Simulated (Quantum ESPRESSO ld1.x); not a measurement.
A nucleus of charge 90.2 with 90 electrons, configuration [Rn] 6d2 7s2.

Calculated with ld1.x of Quantum ESPRESSO 7.5: scalar-relativistic Kohn-Sham, LDA (Slater exchange, Perdew-Wang correlation), spin-polarised, spherical densities, point nucleus; open shells are filled with parallel spins first.

Energy parts (eV):
| part | energy |
|---|---|
| total | -723405.2 |
| kinetic | 844743.5 |
| electron-nucleus | -1825990.5 |
| Hartree | 269865.1 |
| exchange-correlation | -12023.4 |

Orbitals (lengths in bohr, moments of r in powers of bohr; <r^-3> diverges for s and p1/2):
[
 {"orbital": "1s up", "occ.": "1", "eigenvalue (eV)": "-110577", "<r^-3>": "-", "<r^4>": "2.171e-07", "<r^2>": "0.0002765"},
 {"orbital": "1s down", "occ.": "1", "eigenvalue (eV)": "-110577", "<r^-3>": "-", "<r^4>": "2.171e-07", "<r^2>": "0.0002765"},
 {"orbital": "2s up", "occ.": "1", "eigenvalue (eV)": "-20525.3", "<r^-3>": "-", "<r^4>": "0.00003005", "<r^2>": "0.004144"},
 {"orbital": "2s down", "occ.": "1", "eigenvalue (eV)": "-20525.3", "<r^-3>": "-", "<r^4>": "0.00003005", "<r^2>": "0.004144"},
 {"orbital": "2p up", "occ.": "3", "eigenvalue (eV)": "-17162.8", "<r^-3>": "43690", "<r^4>": "0.00002688", "<r^2>": "0.003671"},
 {"orbital": "2p down", "occ.": "3", "eigenvalue (eV)": "-17162.7", "<r^-3>": "43690", "<r^4>": "0.00002688", "<r^2>": "0.003671"},
 {"orbital": "3s up", "occ.": "1", "eigenvalue (eV)": "-5150.05", "<r^-3>": "-", "<r^4>": "0.001063", "<r^2>": "0.02656"},
 {"orbital": "3s down", "occ.": "1", "eigenvalue (eV)": "-5150.04", "<r^-3>": "-", "<r^4>": "0.001063", "<r^2>": "0.02656"},
 {"orbital": "3p up", "occ.": "3", "eigenvalue (eV)": "-4212.39", "<r^-3>": "10510", "<r^4>": "0.001252", "<r^2>": "0.02829"},
 {"orbital": "3p down", "occ.": "3", "eigenvalue (eV)": "-4212.37", "<r^-3>": "10510", "<r^4>": "0.001252", "<r^2>": "0.02829"},
 {"orbital": "3d up", "occ.": "5", "eigenvalue (eV)": "-3375.21", "<r^-3>": "1189", "<r^4>": "0.0009640", "<r^2>": "0.02352"},
 {"orbital": "3d down", "occ.": "5", "eigenvalue (eV)": "-3375.19", "<r^-3>": "1189", "<r^4>": "0.0009640", "<r^2>": "0.02352"},
 {"orbital": "4s up", "occ.": "1", "eigenvalue (eV)": "-1297.95", "<r^-3>": "-", "<r^4>": "0.02178", "<r^2>": "0.1233"},
 {"orbital": "4s down", "occ.": "1", "eigenvalue (eV)": "-1297.92", "<r^-3>": "-", "<r^4>": "0.02178", "<r^2>": "0.1233"},
 {"orbital": "4p up", "occ.": "3", "eigenvalue (eV)": "-991.498", "<r^-3>": "2735", "<r^4>": "0.03007", "<r^2>": "0.1435"},
 {"orbital": "4p down", "occ.": "3", "eigenvalue (eV)": "-991.472", "<r^-3>": "2735", "<r^4>": "0.03007", "<r^2>": "0.1435"},
 {"orbital": "4d up", "occ.": "5", "eigenvalue (eV)": "-675.298", "<r^-3>": "280.5", "<r^4>": "0.03815", "<r^2>": "0.1572"},
 {"orbital": "4d down", "occ.": "5", "eigenvalue (eV)": "-675.267", "<r^-3>": "280.5", "<r^4>": "0.03814", "<r^2>": "0.1572"},
 {"orbital": "4f up", "occ.": "7", "eigenvalue (eV)": "-336.852", "<r^-3>": "61.89", "<r^4>": "0.04596", "<r^2>": "0.1596"},
 {"orbital": "4f down", "occ.": "7", "eigenvalue (eV)": "-336.820", "<r^-3>": "61.90", "<r^4>": "0.04595", "<r^2>": "0.1596"},
 {"orbital": "5s up", "occ.": "1", "eigenvalue (eV)": "-288.855", "<r^-3>": "-", "<r^4>": "0.4057", "<r^2>": "0.5375"},
 {"orbital": "5s down", "occ.": "1", "eigenvalue (eV)": "-288.772", "<r^-3>": "-", "<r^4>": "0.4057", "<r^2>": "0.5375"},
 {"orbital": "5p up", "occ.": "3", "eigenvalue (eV)": "-195.003", "<r^-3>": "632.8", "<r^4>": "0.6703", "<r^2>": "0.6843"},
 {"orbital": "5p down", "occ.": "3", "eigenvalue (eV)": "-194.922", "<r^-3>": "632.8", "<r^4>": "0.6700", "<r^2>": "0.6843"},
 {"orbital": "5d up", "occ.": "5", "eigenvalue (eV)": "-94.4936", "<r^-3>": "52.11", "<r^4>": "1.420", "<r^2>": "0.9680"},
 {"orbital": "5d down", "occ.": "5", "eigenvalue (eV)": "-94.4022", "<r^-3>": "52.13", "<r^4>": "1.415", "<r^2>": "0.9669"},
 {"orbital": "6s up", "occ.": "1", "eigenvalue (eV)": "-48.7194", "<r^-3>": "-", "<r^4>": "9.532", "<r^2>": "2.583"},
 {"orbital": "6s down", "occ.": "1", "eigenvalue (eV)": "-48.3404", "<r^-3>": "-", "<r^4>": "9.369", "<r^2>": "2.562"},
 {"orbital": "6p up", "occ.": "3", "eigenvalue (eV)": "-25.6958", "<r^-3>": "106.7", "<r^4>": "22.48", "<r^2>": "3.891"},
 {"orbital": "6p down", "occ.": "3", "eigenvalue (eV)": "-25.0743", "<r^-3>": "108.8", "<r^4>": "22.02", "<r^2>": "3.848"},
 {"orbital": "6d up", "occ.": "2", "eigenvalue (eV)": "-4.9080", "<r^-3>": "4.332", "<r^4>": "190.4", "<r^2>": "10.41"},
 {"orbital": "6d down", "occ.": "0", "eigenvalue (eV)": "-4.1101", "<r^-3>": "4.230", "<r^4>": "224.3", "<r^2>": "11.05"},
 {"orbital": "7s up", "occ.": "1", "eigenvalue (eV)": "-5.9928", "<r^-3>": "-", "<r^4>": "423.9", "<r^2>": "16.84"},
 {"orbital": "7s down", "occ.": "1", "eigenvalue (eV)": "-5.3637", "<r^-3>": "-", "<r^4>": "485.9", "<r^2>": "17.90"}
]

The highest occupied level is 6d up at -4.908 eV. Spin moment in Bohr magnetons: 2.

The calculation behind this took 0.95 s of wall time on one thread (processor not recorded).
